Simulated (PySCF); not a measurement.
Species: C₈H₇Br.
Atom-mapped SMILES: `[Br:1][C:2]1=[CH:3][C@@H:4]2[CH:5]=[CH:6][C@H:7]1[CH:8]=[CH:9]2` (hydrogens: H10 on C3; H11 on C4; H12 on C5; H13 on C6; H14 on C7; H15 on C8; H16 on C9)

The calculation used PBE0-D3(BJ)/def2-SVP geometry optimisation, gas phase in PySCF.

Some entries are withheld. Bonds in one row agree within 0.01 Å.

| coordinate | value |
| --- | --- |
| Br1–C2 | ? |
| C2=C3 | 1.332 Å |
| C3–C4 | 1.531 Å |
| C4–C5, C4–C9 | ? |
| C5=C6, C8=C9 | ? |
| C6–C7, C7–C8 | ? |
| C2–C7 | 1.529 Å |
| C3–H10 | 1.090 Å |
| C4–H11 | 1.096 Å |
| C5–H12, C9–H16 | 1.091 Å |
| C6–H13, C8–H15 | 1.091 Å |
| C7–H14 | 1.095 Å |
| Br1–C2–C3 | 125.8° |
| Br1–C2–C7 | 119.9° |
| C3–C2–C7 | 114.3° |
| C2–C3–C4 | ? |
| C3–C4–C5 | ? |
| C5–C4–C9 | 105.8° |
| C4–C5–C6 | 113.0° |
| C5–C6–C7 | 112.9° |
| C6–C7–C8 | 106.1° |
| C2–C7–C6 | ? |

Estimate the withheld lengths and angles.

- Br1–C2 = 1.871 Å, drawn single (vinyl bromine to fully substituted alkene carbon); 0.06 Å below the sum of covalent radii, 1.93 Å.
- C4–C5, C4–C9 = 1.533 Å, drawn single (sp3 carbon at a ring junction to alkene CH carbon); 0.04 Å above the sum of covalent radii, 1.49 Å.
- C5=C6, C8=C9 = 1.331 Å, drawn double (both ends alkene CH carbon); 0.13 Å below the sum of covalent radii, 1.46 Å.
- C6–C7, C7–C8 = 1.532 Å, drawn single (alkene CH carbon to sp3 carbon at a ring junction); 0.04 Å above the sum of covalent radii, 1.49 Å.
- C2–C3–C4 = 111.6°, at the alkene CH carbon, inside a 6-membered ring; the outer atoms are 2.370 Å apart.
- C3–C4–C5 = 106.0°, at the sp3 carbon at a ring junction, inside a 6-membered ring; the outer atoms are 2.447 Å apart.
- C2–C7–C6 = 105.2°, at the sp3 carbon at a ring junction, inside a 6-membered ring; the outer atoms are 2.433 Å apart.

Radii are Cordero's, carbon taken as 0.76, 0.73 or 0.69 Å for four, three, and two or fewer neighbours.

No frequency check.

Timing: the PBE0-D3(BJ)/def2-SVP geometry optimisation behind this (16 atoms in its input) needed 46 s of wall time on one thread of AMD EPYC 9R45, with a peak memory of 0.94 GiB. The host was shared, so the time is rough.
